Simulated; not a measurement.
Coupled-cluster diagnostics for the cluster Al3Sb3⁺.

Geometry of the doublet (PBE0-D4/def2-SVP):

```tsv
atom	x (Å)	y (Å)	z (Å)
Al1	2.2270	-0.6091	0.5918
Al2	-0.3128	-0.4207	1.2677
Al3	0.3889	0.3775	-1.1539
Sb4	2.7942	0.1750	-1.7968
Sb5	-2.8175	-0.1994	1.7875
Sb6	-2.2798	0.6766	-0.6963
```

In the def2 sets Sb takes a core potential; there is no spin–orbit coupling. Correlated methods freeze 27 core orbitals; core or outer-core shells of Sb are correlated, in sets that lack core-valence functions. In CCSD on the charge 1 doublet the largest single amplitude is 0.24, so its Hartree–Fock determinant may place the open shell otherwise than the density functionals do. Another isomer (doublet) lies 0.24 eV lower at PBE0-D4/def2-TZVP; other spin states weren't run for this one.

Q: Estimate the CCSD(T) correlation energy, the shares of MP2 and (T), T1 and the reference's ⟨S²⟩ for: charge 1, doublet, own geometry in def2-SVP; and the rough time on 4 threads of Arm Neoverse N1 on a shared host.

A: 
| state | basis | correlation (eV) | MP2 share (%) | (T) share (%) | T1 | ⟨S²⟩ (pure) | wall time | remarks |
| --- | --- | --- | --- | --- | --- | --- | --- | --- |
| charge 1, doublet, own geometry | def2-SVP | -14.733 | 84.0 | 6.9 | 0.049 | 1.86 (0.75) | 2.9 min | large T1 (0.049), spin-contaminated (⟨S²⟩ 1.86) |
Customary marks for T1 are 0.02 (closed shells), 0.045 (open shells) and about 0.05 (3d metals). T1 exceeds 0.02 in 1 of 1 rows and 0.045 in 1; the higher it lies, the less the single-reference result can be trusted.
